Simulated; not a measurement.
V0.5-, configuration [Ar] 4s2 3d(up 1.75, down 1.75) (fractional occupations, a model configuration). All-electron calculation, scalar-relativistic Kohn-Sham, r2SCAN, spin-polarised, spherical densities, finite nucleus; meta-GGA in the generalised Kohn-Sham scheme; Fermi nuclear charge, rms radius 3.6002 fm. Program: a radial shooting solver on a logarithmic mesh with Libxc functionals.

X-ray form factor f0, the Fourier transform of the density (f0(0) = 23.5):

sin(theta)/lambda (1/angstrom),f0 (electrons)
0.05,22.572
0.1,20.636
0.15,18.714
0.2,17.014
0.25,15.461
0.3,14.019
0.4,11.528
0.5,9.662
0.6,8.375
0.8,6.890
1,5.966
1.25,4.928
1.5,3.952
2,2.504

The calculation behind this took 0.32 s (wall time) on one thread (processor not recorded).
